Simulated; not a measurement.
`C[SiH](N)S` + H₂S → `C[SiH](S)S` + NH₃  (ligand exchange at the Si–N bond)

Gas-phase electronic energies from the program, PBE0-D4/def2-TZVP geometries. CCSD(T)/CBS is the MP2 limit (def2-TZVPP, def2-QZVPP) plus CCSD(T) − MP2 in def2-TZVPP, frozen cores. This one scheme is used for every species. DFT in def2-TZVPP. B3LYP here is the variant with VWN-RPA as its local correlation; programs differ in this. One conformer a species, not always the lowest.

`C[SiH](N)S`:

Z-matrix (Å, degrees):
```
C
Si 1 1.860
H 1 1.092 2 110.3
H 1 1.094 2 111.0 3 119.5
H 1 1.092 2 110.7 3 -119.8
N 2 1.709 1 107.8 3 178.2
S 2 2.146 1 113.8 3 61.9
H 2 1.493 1 109.0 3 -55.1
H 6 1.006 2 121.8 1 -176.0
H 6 1.006 2 121.3 1 30.1
H 7 1.343 2 94.1 1 -95.6
```

H₂S:

Cartesian coordinates in Å:
```
S 0.195 0.577 -0.113
H -0.426 -0.008 0.922
H 0.230 -0.569 -0.809
```

`C[SiH](S)S`:

Cartesian coordinates in Å:
```
C 1.377 0.462 0.202
Si -0.195 -0.525 0.093
S -0.783 -0.439 -1.961
S -1.731 0.173 1.406
H 2.143 0.038 -0.452
H 1.206 1.499 -0.096
H 1.751 0.456 1.228
H 0.002 -1.925 0.544
H -1.930 -1.114 -1.773
H -1.840 1.374 0.811
```

NH₃:

Z-matrix (Å, degrees):
```
N
H 1 1.013
H 1 1.013 2 107.1
H 1 1.013 2 107.1 3 -114.5
```

Q: Is it downhill or uphill in electronic energy at CCSD(T)/CBS, and by how much? (Best estimate.)

A: Computed: Downhill: ΔE = -2.7 kcal/mol.

Q: What do these levels give: r2SCAN-D4, PBE0-D4, B3LYP-D4, ωB97X-V, ωB97M-V, B2PLYP, HF/def2-TZVPP, CCSD(T)/def2-TZVPP, HF/def2-QZVPP, SCS-MP2/def2-QZVPP, MP2/CBS(def2), CCSD/CBS(def2)? (Estimate.)

A: Computed: r2SCAN-D4 -3.3, PBE0-D4 -4.1, B3LYP-D4 -2.4, ωB97X-V -2.2, ωB97M-V -2.2, B2PLYP -1.9, HF/def2-TZVPP 0.3, CCSD(T)/def2-TZVPP -2.2, HF/def2-QZVPP 0.6, SCS-MP2/def2-QZVPP -2.3, MP2/CBS(def2) -3.6, CCSD/CBS(def2) -2.0 kcal/mol.

Largest T1 diagnostic among the species: 0.011.

The D4 term adds −0.8 kcal/mol with B3LYP and −0.4 kcal/mol with PBE0; it sums over pairs of atoms, weighted by their polarisabilities, and B3LYP, whose exchange is more repulsive, gets the larger term. In def2-TZVPP, CCSD(T) changes the Hartree–Fock value by −2.5 kcal/mol (the triples alone add −0.7 kcal/mol) and MP2 changes it by −3.4 kcal/mol.

Wall times of runs on species here (3 to 11 atoms): B97M-V/def2-TZVPP single point (3 runs), 0.55 to 18 s each on 2 threads; B3LYP-D4/def2-TZVPP single point (4 runs), 0.25 to 10 s each on 2 to 4 threads; wB97X-V/def2-TZVPP single point (4 runs), 0.45 to 16 s each on 2 to 4 threads; PBE0-D4/def2-TZVP vibrational analysis (3 runs), 2.9 s to 4 min each on 2 threads; PBE0-D4/def2-TZVP relaxation (4 runs), 0.6 to 40 s each on 2 to 4 threads; CCSD(T)/def2-TZVPP single point (4 runs), 0.3 s to 8.5 min each on 2 to 4 threads. They ran on various AMD EPYC and Arm Neoverse processors (where recorded). Some hosts were shared, and the program was a development build.
